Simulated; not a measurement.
Program: an electronic-structure code.

input.yaml

```yaml
crystal:
  periodic: [false, false, false]
  atoms:
    - { symbol: Al, position_ang: [-0.523532, -0.769544, 0.236694] }
    - { symbol: S, position_ang: [-1.910751, 0.804115, -0.453361] }
    - { symbol: F, position_ang: [-0.29304, -2.093017, -0.775548] }
    - { symbol: F, position_ang: [-0.364835, -0.976185, 1.900387] }
    - { symbol: H, position_ang: [1.321793, 1.594506, -0.556904] }
    - { symbol: Se, position_ang: [1.911499, 0.338141, -0.023388] }
    - { symbol: H, position_ang: [-1.986439, 0.242701, -1.694478] }
    - { symbol: H, position_ang: [1.845206, 0.859284, 1.366597] }
basis:
  gaussian: { orbitals: def2-SVP }
hamiltonian:
  xc: pbe
neb:
  order_check: false
  images: 5
  f_tol: 0.03
  max_iterations: 8
  final_atoms:
    - { symbol: H, position_ang: [2.10542338, 0.61028425, 1.66729726] }
    - { symbol: H, position_ang: [-1.72085852, 0.26257345, -1.56648672] }
    - { symbol: Se, position_ang: [2.26523344, 0.02170593, 0.31205555] }
    - { symbol: H, position_ang: [-0.30709765, 1.60941494, -1.26901219] }
    - { symbol: F, position_ang: [-0.68324251, -0.98898429, 1.88137902] }
    - { symbol: F, position_ang: [-0.3724211, -1.83311324, -0.85888566] }
    - { symbol: S, position_ang: [-1.36198719, 1.11251568, -0.56019816] }
    - { symbol: Al, position_ang: [0.07485115, -0.79439572, 0.3938499] }
  initial_path: idpp
```

Command:

```bash
$ dft run input.yaml --threads 2 --pin off --max-ram 3072MiB --backend cpu --events-out ev --progress --plain --runs-dir out
```

Does this input run?

The program refused the input.

```
Error: 8 input errors — fix all and re-run
  1. invalid value for `neb.final_atoms`: atom 0 is H but atom 0 of crystal.atoms is Al — the final endpoint must list the same atoms in the same order
  2. invalid value for `neb.final_atoms`: atom 1 is H but atom 1 of crystal.atoms is S — the final endpoint must list the same atoms in the same order
  3. invalid value for `neb.final_atoms`: atom 2 is Se but atom 2 of crystal.atoms is F — the final endpoint must list the same atoms in the same order
  4. invalid value for `neb.final_atoms`: atom 3 is H but atom 3 of crystal.atoms is F — the final endpoint must list the same atoms in the same order
  5. invalid value for `neb.final_atoms`: atom 4 is F but atom 4 of crystal.atoms is H — the final endpoint must list the same atoms in the same order
  6. invalid value for `neb.final_atoms`: atom 5 is F but atom 5 of crystal.atoms is Se — the final endpoint must list the same atoms in the same order
  7. invalid value for `neb.final_atoms`: atom 6 is S but atom 6 of crystal.atoms is H — the final endpoint must list the same atoms in the same order
  8. invalid value for `neb.final_atoms`: atom 7 is Al but atom 7 of crystal.atoms is H — the final endpoint must list the same atoms in the same order
```

Timing: the PBE/def2-SVP path search behind this (8 atoms in its input) lasted 0.02 s of wall time on 2 threads of Arm Neoverse V1. The host was shared with other jobs. The program was a development build.
